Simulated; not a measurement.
Correlation energies from several functionals, in hartree. Species: Lu3+ [Xe] 4f14; Fr+ [Rn]. All-electron calculation, non-relativistic Kohn-Sham, exchange-only PBE, spin-polarised, spherical densities, point nucleus. Program: a radial shooting solver on a logarithmic mesh with Libxc functionals. Every spin shell is full or empty, so the densities are truly spherical. Functionals are evaluated on that one density, not self-consistently.

| functional | Lu3+ | Fr+ |
|---|---|---|
| PW92 | -7.1102 | -9.0584 |
| Wigner | -3.6998 | -4.6561 |
| Chachiyo | -7.0305 | -8.9620 |
| LYP | -3.7128 | -4.6941 |
| TPSS | -4.1264 | -5.3563 |
| SCAN | -4.1777 | -5.3805 |
| r2SCAN | -4.1940 | -5.4012 |
| Tao-Mo | -4.0304 | -5.2403 |

Of two timed runs behind this, the shorter needed 0.39 s of wall time and the longer 0.47 s, on one thread (processor not recorded).
